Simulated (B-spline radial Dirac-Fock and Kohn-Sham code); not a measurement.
## Muonic X-ray lines of ¹⁶⁶Er

Nucleus: ¹⁶⁶Er, uniformly charged sphere, rms radius 5.2516 fm (measured, Angeli and Marinova 2013).

The computed values come from a radial atomic solver: the Dirac equation of a negative muon with reduced mass in the field of a spherical finite nucleus, with the Uehling potential to all orders; nuclear polarisation, deformation, hyperfine structure, self-energy, higher-order vacuum polarisation, relativistic recoil and electron screening are left out. For strongly deformed nuclei the low levels mix with nuclear rotations, which this model lacks.

| transition | energy (keV) | point nucleus, no QED (keV) |
| --- | --- | --- |
| 2p3/2 → 1s1/2 | 4889 | 10620 |
| 2p1/2 → 1s1/2 | 4775 | 10380 |
| 3p3/2 → 1s1/2 | 6675 | 12440 |
| 3d5/2 → 2p3/2 | 1778 | 1847 |
| 3d3/2 → 2p1/2 | 1871 | 2063 |
| 4f7/2 → 3d5/2 | 642.3 | 638.8 |
| 4f5/2 → 3d3/2 | 658.5 | 655.2 |
| 5g9/2 → 4f7/2 | 295.6 | 294.4 |
| 6h11/2 → 5g9/2 | 160.0 | 159.5 |

The 2p fine-structure splitting is 113.6 keV, and 2s lies 744.1 keV above 2p1/2.
